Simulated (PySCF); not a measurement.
Computed shifts of a molecule C₂H₄N₂OSi, PBE0/pcSseg-1 (PySCF), GIAO, gas phase, equivalent atoms averaged, in ppm (number of nuclei): ¹⁵N: 283.0 (1), 240.2 (1). ¹³C: 177.1 (1), 117.1 (1). ²⁹Si: -24.9 (1). ¹H: 8.32 (1), 5.20 (3). References: ¹⁵N against NH3 (σ = 267.4 ppm); ¹³C against TMS (σ = 186.3 ppm); ¹⁷O against H2O (σ = 334.2 ppm); ²⁹Si against TMS (σ = 352.7 ppm); ¹H against TMS (σ = 31.56 ppm), references at their B3LYP-D3(BJ)/def2-TZVP geometries, non-relativistic. Coordinates come from a B3LYP-D3(BJ)/def2-SVP optimisation. One conformer was computed; it need not be the lowest.

Which structure fits?
(A) C1=NC=N[SiH2]O1
(B) O[SiH]1N=CC=N1
(C) N#C/N=C/O[SiH3]
(D) N#C/C=N/[SiH2]O

C, N#C/N=C/O[SiH3]
